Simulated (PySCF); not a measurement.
**What settings do to a single point of [Lu(N2)]3+**

The sound run of [Lu(N2)]3+ (singlet) uses PySCF 2.14.0, RKS r2SCAN, Lu def2-SVP with ECP28, N def2-SVP; non-relativistic Hamiltonian with scalar-relativistic core potentials where named; density fitting; no spin-orbit coupling, grid (50, 194), threshold 1e-8 Eh and 55 cycles, at the relaxed geometry:

```xyz
3

Lu    0.0000    0.0000   -0.3223
N     0.0000    0.0000    1.9244
N     0.0000    0.0000    3.0396
```

There Lu1 has a Mulliken charge of 2.70 e and the dipole about the centre of mass is 0.07 D. Each run below changes one thing and starts from free metal ions and neutral atoms unless it says otherwise; with 55 cycles, smearing, a level shift and second-order steps follow where DIIS fails, and their cycles count. Energy shifts count from the sound run. On f atoms grids over 110 angular points are at least (60, 302).

```csv
change,outcome,cycles,energy shift (eV),largest force component (eV/Å),charge on Lu1 (e),dipole about the centre of mass (D)
"N3 put 1.1 Å from Lu1, limit 100 cycles",not converged,100,–,–,–,–
"start from the bare core Hamiltonian, limit 81 cycles",not converged,81,–,–,–,–
all coordinates × 1.05,converged,52,0.26,6.74,2.69,0.13
"grid (99, 590)",converged,24,-0.0141,0.00,2.70,0.07
```

Task: How does the run with this change end: threshold 1e-06?

Result: outcome converged, cycles 27, energy shift (eV) 0.0000, largest force component (eV/Å) 0.01, charge on Lu1 (e) 2.70, dipole about the centre of mass (D) 0.07.

Forces carry noise of the integration grid, about 0.01 to 0.03 eV/Å.

No frequency check is given that shows the relaxed geometry to be a minimum.

Cost: 7 timed runs behind this (inputs of 3 atoms; 2 unconverged or failed) lasted 10 to 27 s of wall time each (median 18 s), on 2 threads of Arm Neoverse V2. The hosts were shared with other jobs.
